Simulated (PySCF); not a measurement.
The group X on HS-X is varied. All species are isolated molecules in the gas phase. One relaxed conformer stands for each flexible species; it need not be the lowest. Strings in code marks are SMILES.

The numbers are results of B3LYP-D3(BJ)/def2-TZVP run with PySCF 2.14.0, not measurements. All candidates: neutral, multiplicity 1. B3LYP has the VWN-RPA correlation part, as in Gaussian. Delta-SCF ions had no search for a lower state. 

```json
{
  "HOMO–LUMO gap": "6.72 eV",
  "vertical ionisation energy (Delta-SCF)": "9.06 eV",
  "HOMO": "-6.49 eV"
}
```

### Question
Name which member has these values.
A. `CC(C)S` (C–C–S–H torsion 64°)
B. `OS` (H–O–S–H torsion 91°)
C. `C#CS`
D. `CC(=O)S` (O–C–S–H torsion 180°)

### Answer
A, `CC(C)S` (C–C–S–H torsion 64°). The others give `OS` (H–O–S–H torsion 91°): 5.80 eV, 9.90 eV, -6.86 eV; `C#CS`: 6.18 eV, 9.29 eV, -6.75 eV; `CC(=O)S` (O–C–S–H torsion 180°): 6.63 eV, 10.03 eV, -7.57 eV
